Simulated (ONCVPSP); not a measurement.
Np (Z = 93): ONCV pseudisation with LDA (Perdew-Wang 92), fully relativistic reference atom.

Np, optimised norm-conserving Vanderbilt (ONCV), made with ONCVPSP 4.0.1 (LDA (Perdew-Wang 92), fully relativistic). Core [Xe] 4f14 5d10, reference 5f4 6s2 6p6 6d1 7s2. Waves: 6s+7s: rc 2.45 bohr, ncon 4, nbas 7, qcut 6 1/bohr, 3 projectors, debl 1.2 Ha; 6p: rc 2.45 bohr, ncon 4, nbas 8, qcut 5.2 1/bohr, 2 projectors, debl 1.6 Ha; 6d: rc 3.35 bohr, ncon 4, nbas 8, qcut 4 1/bohr, 3 projectors, debl 3.4 Ha; 5f: rc 1.40 bohr, ncon 4, nbas 9, qcut 8.9 1/bohr, 3 projectors, debl 2.7 Ha. Local part: polynomial inside 1.00 bohr (lpopt 5, dvloc0 1 Ha). Core correction: none.

Open shells are filled in proportion to 2j + 1.

All-electron outer shells of the reference configuration (LDA (PZ), scalar-relativistic, ld1.x):

| shell | level (eV) | outermost node (bohr) | outermost maximum (bohr) |
| --- | --- | --- | --- |
| 5d | -104.67 | 0.42 | 0.78 |
| 6s | -50.18 | 0.76 | 1.31 |
| 6p | -24.13 | 0.87 | 1.58 |
| 7s | -4.48 | 1.71 | 3.38 |
| 5f | -4.41 | 0.43 | 1.02 |
| 6d | -2.42 | 1.05 | 2.38 |

What the tests gave:

| Quantity | Value |
| --- | --- |
| Cutoffs needed | 56 Ha and 168 Ha (the cutoffs (Ha) at which the residual kinetic energy of the hardest occupied pseudo-wave falls to 1 and 0.1 mHa per electron) |
| Ghost test | ghosts flagged at negative energy: s at -355.4 eV, p3/2 at -141.1 eV, p1/2 at -84.8 eV; GHOST(+) flagged for d5/2 at 133.3 eV, d3/2 at 159.2 eV; a true bound ghost makes a file unfit for plane-wave use |
| Configuration tests | 1 of 4 tests not solved or not reliable |

Generation and tests took about 13 s on one core of a shared server CPU.
